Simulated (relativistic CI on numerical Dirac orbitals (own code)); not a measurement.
# Electric-dipole transitions in Lr21+

These numbers are calculated, not measured: Dirac-Coulomb-Breit CI, KLI orbitals optimised for each configuration, model QED, unscaled Slater integrals (own radial code, finite nucleus).

Configurations in the expansion (outside the closed core [Xe] 4f14): 5d10 5f2 6s2, 5d10 5f3 6s, 5d10 5f2 6s 6p, 5d10 5f 6s2 6p, 5d10 5f 6s 6p2, 5d10 5f2 6s 6d, 5d10 5f 6s2 5g, 5d9 5f3 6s2, 5d10 5f 6s2 6d, 5d10 6s2 6p 6d, 5d10 5f3 6d, 5d10 6s2 6p2, 5d10 6s 6p3, 5d10 6s 6p2 6d, 5d10 6s2 6d2, 5d10 6s 6p 6d2, 5d10 6s 6d3. Double excitations out of closed p, d and f shells are left out; levels of such configurations are missing from the list, as are those of other unlisted configurations, and high levels can miss mixing partners.

```
λ vac (nm)                     Lower                       Upper   A (s⁻¹)  log gf  S velocity/length
    15.230     5d10 5f2 6s2 3H_4 [1]  5d10 5f2 6s 6p 5P°_3 [199]  2.18e+10   -0.28               0.57
    15.391     5d10 5f2 6s2 3H_4 [1]  5d10 5f2 6s 6p 3H°_5 [195]  5.85e+09   -0.64               0.56
    15.426     5d10 5f2 6s2 3H_4 [1]  5d10 5f2 6s 6p 5D°_4 [194]  1.42e+10   -0.34               0.56
    15.496     5d10 5f2 6s2 3H_4 [1]  5d10 5f2 6s 6p 3G°_3 [192]  3.15e+10   -0.10               0.56
    15.533     5d10 5f2 6s2 3F_2 [2]  5d10 5f2 6s 6p 5P°_3 [199]  2.32e+10   -0.23               0.57
    15.591     5d10 5f2 6s2 3H_4 [1]  5d10 5f2 6s 6p 3H°_4 [189]  3.78e+10    0.09               0.56
    15.610     5d10 5f2 6s2 3F_2 [2]  5d10 5f2 6s 6p 3D°_1 [198]  6.37e+10   -0.16               0.56
    15.667     5d10 5f2 6s2 3H_4 [1]  5d10 5f2 6s 6p 3G°_3 [187]  2.72e+10   -0.15               0.56
    15.668     5d10 5f2 6s2 3F_2 [2]  5d10 5f2 6s 6p 3F°_2 [197]  1.27e+11    0.37               0.56
    15.691     5d10 5f2 6s2 3H_4 [1]  5d10 5f2 6s 6p 3I°_5 [186]  1.14e+11    0.66               0.57
    15.752     5d10 5f2 6s2 3H_4 [1]  5d10 5f2 6s 6p 3G°_5 [183]  4.00e+10    0.21               0.57
    15.810     5d10 5f2 6s2 3F_2 [2]  5d10 5f2 6s 6p 3G°_3 [192]  5.38e+10    0.15               0.57
    15.847     5d10 5f2 6s2 3F_2 [2]  5d10 5f2 6s 6p 3P°_1 [190]  5.36e+10   -0.22               0.56
    15.855     5d10 5f2 6s2 3H_4 [1]  5d10 5f2 6s 6p 3F°_3 [181]  4.93e+09   -0.89               0.56
    15.943     5d10 5f2 6s2 3H_4 [1]  5d10 5f2 6s 6p 5F°_4 [178]  6.15e+10    0.32               0.56
    15.974     5d10 5f2 6s2 3H_5 [3]  5d10 5f2 6s 6p 3G°_5 [200]  3.41e+10    0.16               0.56
    15.989     5d10 5f2 6s2 3F_2 [2]  5d10 5f2 6s 6p 3G°_3 [187]  5.52e+09   -0.83               0.57
    16.008     5d10 5f2 6s2 3H_4 [1]  5d10 5f2 6s 6p 5G°_3 [176]  3.76e+10    0.00               0.56
    16.066     5d10 5f2 6s2 3F_2 [2]  5d10 5f2 6s 6p 5S°_2 [184]  8.30e+09   -0.79               0.55
    16.104     5d10 5f2 6s2 3H_4 [1]  5d10 5f2 6s 6p 3H°_4 [174]  2.96e+10    0.01               0.57
    16.163     5d10 5f2 6s2 3H_5 [3]  5d10 5f2 6s 6p 3H°_5 [195]  2.48e+10    0.03               0.56
    16.201     5d10 5f2 6s2 3H_5 [3]  5d10 5f2 6s 6p 5D°_4 [194]  4.12e+09   -0.84               0.56
    16.307     5d10 5f2 6s2 3F_2 [2]  5d10 5f2 6s 6p 3D°_1 [177]  3.67e+10   -0.36               0.57
    16.316     5d10 5f2 6s2 3H_5 [3]  5d10 5f2 6s 6p 3H°_6 [191]  1.74e+09   -1.05               0.57
    16.344     5d10 5f2 6s2 3F_2 [2]  5d10 5f2 6s 6p 5G°_3 [176]  1.96e+10   -0.26               0.57
    16.352     5d10 5f2 6s2 1G_4 [4]  5d10 5f2 6s 6p 3H°_5 [195]  7.73e+09   -0.47               0.56
    16.391     5d10 5f2 6s2 1G_4 [4]  5d10 5f2 6s 6p 5D°_4 [194]  2.67e+09   -1.01               0.53
    16.412     5d10 5f2 6s2 3F_3 [5]  5d10 5f2 6s 6p 5D°_4 [194]  9.54e+09   -0.46               0.56
    16.471     5d10 5f2 6s2 1G_4 [4]  5d10 5f2 6s 6p 3G°_3 [192]  6.15e+09   -0.76               0.56
    16.494     5d10 5f2 6s2 3H_4 [1]  5d10 5f2 6s 6p 3F°_4 [169]  1.47e+10   -0.27               0.55
    16.535     5d10 5f2 6s2 3H_6 [7]  5d10 5f2 6s 6p 3G°_5 [200]  3.68e+09   -0.78               0.58
    16.738     5d10 5f2 6s2 3H_6 [7]  5d10 5f2 6s 6p 3H°_5 [195]  3.42e+09   -0.80               0.52
    16.738     5d10 5f2 6s2 3H_5 [3]  5d10 5f2 6s 6p 3I°_6 [179]  2.16e+09   -0.93               0.51
    16.842     5d10 5f2 6s2 3H_6 [7]  5d10 5f2 6s 6p 3I°_7 [193]  3.96e+09   -0.60               0.49
    17.018     5d10 5f2 6s2 3H_5 [3]  5d10 5f2 6s 6p 5G°_5 [173]  3.88e+09   -0.73               0.55
    17.074     5d10 5f2 6s2 3H_4 [1]  5d10 5f2 6s 6p 5G°_3 [162]  3.65e+09   -0.95               0.54
    17.159     5d10 5f2 6s2 1G_4 [4]  5d10 5f2 6s 6p 3H°_4 [174]  2.79e+09   -0.96               0.56
    17.457     5d10 5f2 6s2 3F_2 [2]  5d10 5f2 6s 6p 5G°_3 [162]  2.96e+09   -1.02               0.53
    17.694     5d10 5f2 6s2 3H_6 [7]  5d10 5f2 6s 6p 3H°_6 [171]  2.97e+09   -0.74               0.57
    33.100  5d10 5f 6s2 6p 3G_4 [67]  5d10 5f 6s 6p2 3G°_3 [153]  8.64e+09    0.00               0.55
    33.293  5d10 5f 6s2 6p 3G_3 [31]  5d10 5f 6s 6p2 3F°_3 [150]  5.42e+09   -0.20               0.62
    33.834  5d10 5f 6s2 6p 3D_3 [63]  5d10 5f 6s 6p2 3F°_4 [151]  6.32e+09   -0.01               0.57
    33.926  5d10 5f 6s2 6p 3G_3 [31]  5d10 5f 6s 6p2 3F°_2 [149]  8.36e+09   -0.14               0.52
    34.391  5d10 5f 6s2 6p 3G_4 [67]  5d10 5f 6s 6p2 3F°_4 [151]  4.87e+09   -0.11               0.67
    34.700  5d10 5f 6s2 6p 3F_2 [41]  5d10 5f 6s 6p2 3F°_3 [150]  5.58e+09   -0.15               0.60
```

Terms are leading LS components. Brackets give the number of a level in order of energy, since labels repeat. The list gives strong lines, with weight on those to low levels, among the lowest 200 of 1559 levels, so that lines to higher ones, which can be the strongest, are missing. Levels whose partners in the same complex of configurations lie outside the list can be far off, and so can their lines. Rates are taken at the computed energies, electric ones in the length gauge. A velocity-to-length ratio far from 1 marks an uncertain rate.

At this charge transitions that keep the count of f electrons are usually good to a few per cent. Terms inside the open d or f shell come out 10 to 20 % too wide with unscaled integrals. Levels that differ in their count of f electrons can be misplaced by several ten thousand cm⁻¹, since the correlation energy of f electrons is missing or only estimated; rates across such gaps can be off by orders of magnitude.

(1) From the table, what is the radiative lifetime of 5d10 5f2 6s 6p 3H°_5?

Answers

(1) The listed rates from this level add up to about 4.18e+10 s⁻¹, 99 % of its decay; with all channels τ = 2.36e-11 s.

LS names give the leading component of a level, which can be under half, so a name can repeat, a term be missing and a line seem to break the LS rules.

Timing: the run behind this took 3.6 s on one thread of Arm Neoverse N1. The host was shared, so the time is rough.
